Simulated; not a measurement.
Species: As+. Configuration: [Ar] 3d10 4s2 4p2. All-electron calculation, scalar-relativistic Kohn-Sham, TASK exchange with Perdew-Wang LDA correlation, spin-polarised, spherical densities, finite nucleus; open shells are filled with parallel spins first; meta-GGA in the generalised Kohn-Sham scheme; Fermi nuclear charge, rms radius 4.0968 fm. Program: a radial shooting solver on a logarithmic mesh with Libxc functionals.

Local quantities along the radius. ELF = 1/(1 + alpha^2) is the electron localisation function; alpha = (tau - tau_W)/tau_unif compares the Pauli kinetic energy density with that of the uniform gas (summed over spins). tau is taken from the large components.

```
   r/bohr * ELF (the largest magnitude, 1, reaches the edge; | marks zero)
 0.001522 |                                                      *
 0.001998 |                                                      *
 0.002623 |                                                      *
 0.003443 |                                                      *
 0.004483 |                                                      *
 0.005884 |                                                      *
 0.007723 |                                                      *
  0.01014 |                                                      *
  0.01331 |                                                      *
  0.01747 |                                                      *
  0.02293 |                                                     *
  0.03009 |                                                    *
  0.03918 |                                             *
  0.05143 |                           *
  0.06751 |               *
  0.08861 |                     *
   0.1163 |                                    *
   0.1527 |                                           *
   0.2004 |                                    *
    0.263 |               *
   0.3425 |                *
   0.4496 |                                    *
   0.5901 |                                          *
   0.7745 |                                    *
    1.017 |                  *
    1.334 |          *
    1.752 |                             *
    2.299 |                                          *
    2.994 |                                      *
    3.929 |                 *
    5.158 | *
     6.77 *
```

On this mesh the ELF has minima near r = 0.068, 0.30, 1.3 bohr, which separate the shells, and maxima near 0.15 (0.79), 0.59 (0.78), 2.3 (0.79).

Timing: the run behind this took 0.25 s of wall time on one thread (processor not recorded).
